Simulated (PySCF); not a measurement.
Intended: C₃H₇S (SMILES C[C](C)S), doublet, at a GFN2-xTB geometry, PySCF with WB97X/6-31G.

Input for PySCF:
```python
from pyscf import gto, scf, dft

mol = gto.M(
    atom='''
C     1.34174407   -1.04186004    0.05818449
C     0.02865972   -0.36153098    0.20422258
C    -1.22819479   -1.14551312    0.07416388
S     0.00140763    1.34269012   -0.15268828
H     1.47294868   -1.47046562   -0.94255975
H     1.41976025   -1.86156535    0.77394607
H     2.15585520   -0.34198648    0.23416157
H    -2.07264116   -0.61676566    0.51767429
H    -1.47931257   -1.34776519   -0.97447823
H    -1.11424960   -2.10561612    0.57577899
H    -1.25813704    1.55454721    0.23906385
''',
    basis='6-31g',
    spin=1,
    verbose=3,
)

mf = dft.UKS(mol)
mf.xc = 'wb97x'
mf.omega = 0
mf.kernel()
```

The log (banner, timings and long lists left out):

```
converged SCF energy = -547.840247554802  <S^2> = 0.86067251  2S+1 = 2.107769
```

Diagnose this run.

mf.omega = 0 was set on a range-separated functional. The run ends without an error, but with the wrong result: -547.84025 Eh against -516.55141 Eh for the correct input (-31.29 Eh). Signs: <S^2> 0.86 in place of 0.75. Mend: drop the line.
```diff
 mf.xc = 'wb97x'
-mf.omega = 0
 mf.kernel()
```
